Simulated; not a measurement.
One start relaxed at several levels (unnamed code in def2-TZVP; the program runs unrestricted): CuC, multiplicity 4.

```xyz
2

Cu     0.0052     0.0149    -1.0626
C     -0.0052    -0.0149     1.0626
```
Charge 0, spin multiplicity 4.

Bonds are judged by distance (1.2 times the sum of covalent radii, 1.32 for bridging hydrogen, 1.5 where pieces are held stiffly; atoms across a flat four-ring of two O, N, S or halogen bridges, and doubly bridged s-block atoms, are not joined).

The multiplicity alone is fixed; the levels may sit in different spatial states.

| level | first stationary point | lowering from it (kcal/mol) | final structure | point group | C–Cu bonds (Å) | lowest mode (cm⁻¹) | rough cost (core-s, shared machine) |
|---|---|---|---|---|---|---|---|
| PBE | minimum | 0.0 | same bonds | C∞v | 1.777 | 634 | 30 |
| r2SCAN | minimum | 0.0 | same bonds | C∞v | 1.771 | 644 | 50 |
| B3LYP (VWN5) | minimum | 0.0 | same bonds | C∞v | 1.819 | 572 | 30 |
| PBE0 | minimum | 0.0 | same bonds | C∞v | 1.811 | 592 | 30 |

PBE: At this level the state lies 4.48 kcal/mol above the end found at multiplicity 2, a state with doubts of its own.
PBE, B3LYP (VWN5), PBE0: At the end point <S²> = 3.77.
r2SCAN, PBE0: No other multiplicity that converged ends lower.
r2SCAN: At the end point <S²> = 3.78.
B3LYP (VWN5): At this level the state lies 2.08 kcal/mol above the end found at multiplicity 2, a state with doubts of its own.
